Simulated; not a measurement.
Consider the ligand exchange at a Ga–N bond: `C[NH][Ga]([F])[Cl]` + ethanol → `CC[O][Ga]([F])[Cl]` + CH₃NH₂.

Calculated with an electronic-structure code (gas phase, PBE0-D4/def2-TZVP geometries, no zero-point term in ΔE). CCSD(T)/CBS is the MP2 limit (def2-TZVPP, def2-QZVPP) plus CCSD(T) − MP2 in def2-TZVPP, frozen cores. Functionals use def2-TZVPP. HSE06 is defined as in plane-wave codes. For Ga outer-core shells are correlated without core-valence functions, which leaves a few kJ/mol of doubt a bond. Scalar relativity is left out up to krypton. One conformer a species, not always the lowest.

Is it downhill or uphill in electronic energy at CCSD(T)/CBS, and by how much? (An estimate is asked.)

The program gave: Downhill: ΔE = -1.3 kcal/mol.

What do these levels give: LDA (SPW92), PBE0-D4, r2SCANh-D4, r2SCAN0-D4, BHLYP-D4, r2SCAN, HSE06, RPA@PBE/def2-TZVPP, HF/def2-TZVPP, SCS-MP2/def2-TZVPP, CCSD/def2-TZVPP, MP2/CBS(def2)? (An estimate is asked.)

The calculation gave: LDA (SPW92) -0.4, PBE0-D4 -1.4, r2SCANh-D4 -2.2, r2SCAN0-D4 -1.8, BHLYP-D4 -2.1, r2SCAN -2.4, HSE06 -1.1, RPA@PBE/def2-TZVPP -2.5, HF/def2-TZVPP -2.3, SCS-MP2/def2-TZVPP -2.3, CCSD/def2-TZVPP -2.0, MP2/CBS(def2) -1.1 kcal/mol.

Largest T1 diagnostic among the species: 0.013.

From BLYP to BHLYP (50 % exact exchange), in def2-TZVPP and without D4, ΔE moves by +0.7 kcal/mol. Leaving LDA and LC-ωPBE aside and taking each functional with its dispersion term where it has one, the values, not all of them listed here, spread over 2.2 kcal/mol, from B97M-V to HSE06-D4. LDA lies +1.3 kcal/mol from PBE without D4.

Wall times of runs on species here (7 to 11 atoms): PBE0-D4/def2-TZVPP single point (4 runs), 1.1 to 2.8 s each on 2 to 4 threads, plus one NVIDIA H100 GPU for one of the runs; PBE0-D4/def2-TZVP vibrational analysis (4 runs), 25 s to 2 min each on 2 to 4 threads, plus one NVIDIA H100 GPU for one of the runs. They ran on AMD EPYC 7R13 or Intel Xeon 6975P-C (where recorded). Some hosts and some GPUs were shared, and the program was a development build.
